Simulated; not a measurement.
Valence configurations of U I (all share [Rn]). All-electron calculation, scalar-relativistic Kohn-Sham, BLYP, spin-polarised, spherical densities, finite nucleus; open shells are filled with parallel spins first (spin-orbit coupling, left out, can overturn this in heavy ions); Fermi nuclear charge, rms radius 5.8571 fm. Program: a radial shooting solver on a logarithmic mesh with Libxc functionals. Energies are relative to 5f3 6d1 7s2; eigenvalues in eV for spin up.

valence,E (eV),moment (Bohr magnetons),e(5f),e(6d),e(7p),e(7s)
5f3 6d1 7s2,0.000,4,-3.696,-2.447,-,-4.259
5f3 6d1.5 7s1.5,0.623,5,-3.227,-2.258,-,-4.183
5f2.5 6d1.5 7s2,0.896,4,-5.120,-2.872,-,-4.474
5f4 6d1 7s1,1.239,6,-0.579,-1.472,-,-3.770
5f2.5 6d1 7s2 7p0.5,1.862,4,-6.364,-3.726,-1.581,-5.123
5f3 6d1 7s1 7p1,2.532,6,-4.971,-3.589,-1.826,-5.294
5f2.5 6d0.5 7s2 7p1,3.042,4,-7.604,-4.550,-1.978,-5.734
5f2.5 7s2 7p1.5,4.433,4,-8.837,-,-2.356,-6.314
5f3 6d1 7p2,6.085,6,-6.207,-4.500,-2.352,-
5f2 6d1 7s1 7p2,7.928,6,-10.298,-6.043,-2.653,-6.851

NIST lists [Rn] 5f3 6d1 7s2 as the ground configuration; this level of theory agrees among the configurations tried. The energies are those of spherical high-spin densities, not of single terms.

Run times: 10 timed runs behind this took 0.37 to 0.57 s of wall time each (median 0.37 s), on one thread (processor not recorded).
